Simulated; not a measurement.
All-electron atom: Th80+ in [Ne].

All-electron calculation, Dirac Kohn-Sham, PBE, spin-unpolarised, spherical densities, finite nucleus; Fermi nuclear charge, rms radius 5.7848 fm. Program: a radial shooting solver on a logarithmic mesh with Libxc functionals.

Energy parts (hartree):
part                       energy
total                 -17262.4604
kinetic                22037.2853
electron-nucleus      -40171.8450
Hartree                 1052.5573
exchange-correlation    -180.4581

Orbitals (lengths in bohr, moments of r in powers of bohr; r(90%) holds 90 % of the orbital's charge):
| orbital | occ. | eigenvalue (hartree) | <1/r> | <r> | <r^2> | r(90%) | small-component weight |
|---|---|---|---|---|---|---|---|
| 1s1/2 | 2 | -4333.285 | 117.9 | 0.01409 | 0.0002781 | 0.0260 | 1.21e-01 |
| 2s1/2 | 2 | -1030.997 | 30.13 | 0.05763 | 0.003996 | 0.0908 | 2.91e-02 |
| 2p1/2 | 2 | -1009.277 | 30.04 | 0.04670 | 0.002750 | 0.0787 | 2.91e-02 |
| 2p3/2 | 4 | -878.7815 | 22.58 | 0.05626 | 0.003841 | 0.0911 | 2.51e-02 |

The highest occupied level is 2p3/2 at -23913 eV. Summed over all electrons, <r^2> = 0.02941 bohr^2, which gives a Langevin (diamagnetic) susceptibility term of -0.0233 x 10^-6 cm^3/mol. The electron density at the nucleus is 4.996e+06 e/bohr^3. The density falls to 0.001 e/bohr^3 at r = 0.26 bohr.

Cost: the run behind this took 0.03 s of wall time on one thread (processor not recorded).
